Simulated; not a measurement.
`CB[SiH]1C[SiH2]1` + H₂ → `C1[SiH2][SiH2]1` + `BC`  (hydrogenolysis of the Si–B bond)

Calculated with an electronic-structure code (gas phase, PBE0-D4/def2-TZVP geometries, no zero-point term in ΔE). CCSD(T)/CBS is the MP2 limit (def2-TZVPP, def2-QZVPP) plus CCSD(T) − MP2 in def2-TZVPP, frozen cores. This one scheme is used for every species. Functionals use def2-TZVPP. B3LYP here is the variant with VWN-RPA as its local correlation; programs differ in this. One conformer a species, not always the lowest.

```tsv
level	ΔE (kJ/mol)	difference from CCSD(T)/CBS
PBE-D4	47.2	27.1
r2SCAN-D4	30.8	10.7
PBE0-D4	30.4	10.3
B3LYP-D4	12.7	-7.4
ωB97X-V	2.4	-17.7
ωB97M-V	14.7	-5.4
B2PLYP	5.8	-14.3
PBE	36.6	16.5
r2SCAN	27.9	7.8
PBE0	21.1	1.0
B3LYP	-4.2	-24.3
HF/def2-TZVPP	-74.7	-94.8
MP2/def2-TZVPP	29.8	9.7
SCS-MP2/def2-TZVPP	10.3	-9.8
CCSD/def2-TZVPP	1.1	-19.0
CCSD(T)/def2-TZVPP	18.2	-1.9
HF/def2-QZVPP	-75.1	-95.2
MP2/def2-QZVPP	30.7	10.6
SCS-MP2/def2-QZVPP	10.6	-9.5
HF/CBS(def2)	-75.2	-95.3
MP2/CBS(def2)	31.7	11.6
CCSD/CBS(def2)	2.9	-17.2
CCSD(T)/CBS	20.1	0
```

Largest T1 diagnostic among the species: 0.013.

The D4 term adds +17.0 kJ/mol with B3LYP and +9.3 kJ/mol with PBE0; it sums over pairs of atoms, weighted by their polarisabilities, and B3LYP, whose exchange is more repulsive, gets the larger term. In def2-TZVPP, CCSD(T) changes the Hartree–Fock value by +92.9 kJ/mol (the triples alone add +17.2 kJ/mol) and MP2 changes it by +104.5 kJ/mol.

CCSD(T)/CBS has its own doubt, a few kJ/mol and more with outer-core shells, so smaller differences from it don't rank the levels.

Wall-clock times of runs on species here (2 to 14 atoms): PBE-D4/def2-TZVPP single point (4 runs), 0.1 to 3.7 s each on 2 to 4 threads; PBE0-D4/def2-TZVP vibrational analysis (3 runs), 0.15 to 73 s each on 2 threads. They ran on AMD EPYC 7B13 or Arm Neoverse V1 (where recorded). Some hosts were shared with other jobs. The program was a development build.
